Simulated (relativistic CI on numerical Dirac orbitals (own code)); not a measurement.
Computed by Dirac-Coulomb-Breit CI, orbitals from a KLI potential per configuration, model QED (radiative potential, 1s self-energy scaled to tabulated hydrogen-like ionisation energies), unscaled Slater integrals (own radial code, finite nucleus).

The strongest absorption lines from the ground level of an ion, among the configurations computed and to levels below about 944 eV (vacuum wavelength in nm, gf): 1.5910 (0.044), 1.6212 (0.0037), 1.6294 (0.0068), 1.6329 (0.72), 1.6384 (0.00056), 1.6545 (0.093), 1.6584 (0.00059), 1.6857 (0.00033).

Q: Which ion is it?
A. Fm XLI
B. Cm XXXVII
C. Cn LIII
D. Rf XLV

A: D. Rf XLV has 60 electrons and the ground level 4d10 4f14 1S_0; the strongest line goes to 4d10 4f13 5d 1P°_1. The pattern of lines fixes the number of electrons, and along that sequence the line energies rise steadily with the charge (about as its square where n changes within one kind of shell, about linearly where n is kept but much faster in heavy ions where fine structure, which grows about as Z⁴, sets the gap, and irregularly where shells cross), which fixes Z. Configurations outside the model, such as inner-shell arrays, can give stronger lines. At this charge energies of transitions that change n are usually good to better than 1 %, and those within a shell (Δn = 0) to a few per cent.

LS names give the leading component of a level, which can be under half, so a name can repeat, a term be missing and a line seem to break the LS rules.

Run time: the calculation behind this took 1.1 s of wall time on one thread (processor not recorded).
